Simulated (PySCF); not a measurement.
Here is a job for PySCF.
```python
from pyscf import gto, scf, dft

mol = gto.M(
    atom='''
C     1.882921    0.413760    0.096799
C     0.447861    0.585847   -0.165122
N    -0.347778   -0.532742    0.288371
C    -1.740512   -0.438593   -0.088459
H     2.256981   -0.497186    0.516448
H     2.561516    1.215013   -0.115360
H     0.070757    1.488034    0.346379
H     0.291861    0.789010   -1.252609
H     0.050714   -1.400190   -0.057464
H    -2.267212   -1.318205    0.276809
H    -1.899422   -0.358075   -1.176080
H    -2.172371    0.444713    0.383970
''',
    basis='pcseg-1',
    charge=0,
    spin=1,
    verbose=3,
)

mf = dft.UKS(mol)
mf.xc = 'm062x'
mf = mf.density_fit(auxbasis='def2-universal-jkfit')
mf.kernel()
```

Q: What does this run give for the Mulliken (on the basis functions themselves) charges in atom order, total energy, dipole moment, nuclear repulsion energy, number of basis functions?

A: 
```yaml
Mulliken (on the basis functions themselves) charges in atom order: C1 -0.22, C2 -0.07, N3 -0.56, C4 -0.09, H5 0.12, H6 0.12, H7 0.12, H8 0.10, H9 0.17, H10 0.11, H11 0.08, H12 0.10
total_energy: -173.6756 Eh
dipole_moment: 1.06 D
nuclear_repulsion_energy: 126.2037 Eh
number_of_basis_functions: 96
```

These values belong to the state on which the SCF converged, which isn't shown to be the lowest.
